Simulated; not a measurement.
C₁₀HCo₃O₉⁻, relaxed as a doublet with UKS PBE-D4/def2-SVP, starting from the PBE-D4/def2-SVP geometry of the neutral singlet. Force threshold 0.03 eV/Å.

The highest occupied level of the relaxed charge -1 doublet lies above zero (up to 0.23 eV). By energy differences its removal costs 1.71 eV (each at its own geometry, to the charge 0 singlet, at PBE0-D4/def2-TZVP). The relaxation made no stability test and no search for a lower SCF solution. No other spin state of charge -1 was run.

Start:

Cartesian coordinates in Å:
```
C -0.496 1.056 -0.484
H -0.929 1.979 -0.907
Co 0.050 0.615 1.285
C -0.394 2.197 1.930
O -0.684 3.234 2.353
C 0.691 -0.298 2.701
O 1.097 -0.866 3.620
C -1.667 -0.304 1.441
O -2.526 -0.499 2.213
Co -1.161 -0.725 -0.399
C -0.021 -1.079 -1.945
O -0.016 -1.679 -2.951
C -2.668 -0.320 -1.224
O -3.656 -0.055 -1.763
C -1.279 -2.489 -0.053
O -1.371 -3.621 0.160
Co 1.108 0.115 -0.889
C 1.590 1.260 -2.143
O 1.906 2.010 -2.965
C 1.867 0.999 0.679
O 2.864 1.487 1.052
C 2.421 -1.118 -0.858
O 3.272 -1.900 -0.853
```

```csv
step,energy (eV),largest force component (eV/Å),SCF passes
1,-141617.2498,1.432,47
2,-141617.3851,0.521,31
3,-141617.4041,0.109,30
4,-141617.4057,0.024,30
```

Force components are those of the run's own axes.

End:

```
atom   x (Å)   y (Å)   z (Å)
  C1  -0.476   1.015  -0.465
  H2  -0.910   1.939  -0.889
 Co3   0.058   0.620   1.330
  C4  -0.398   2.198   1.918
  O5  -0.702   3.254   2.314
  C6   0.690  -0.269   2.740
  O7   1.099  -0.834   3.674
  C8  -1.656  -0.316   1.442
  O9  -2.534  -0.499   2.219
Co10  -1.190  -0.761  -0.404
 C11  -0.015  -1.090  -1.933
 O12  -0.016  -1.685  -2.959
 C13  -2.662  -0.308  -1.224
 O14  -3.649  -0.007  -1.772
 C15  -1.324  -2.507  -0.070
 O16  -1.430  -3.648   0.140
Co17   1.148   0.105  -0.910
 C18   1.580   1.265  -2.140
 O19   1.870   2.040  -2.964
 C20   1.867   0.985   0.683
 O21   2.872   1.495   1.054
 C22   2.456  -1.106  -0.891
 O23   3.321  -1.888  -0.894
```

By distances, no bond broke or formed. The bond that changes most is Co10–Co17, from 2.47 to 2.54 Å (atoms count from 1).

No frequencies were taken in this run, so the end may be a saddle point.

Run time 19 s (2 threads of AMD EPYC 7R13 on a shared host and a share (18 GiB) of an NVIDIA H100 80GB HBM3), peak host memory 1.1 GiB.
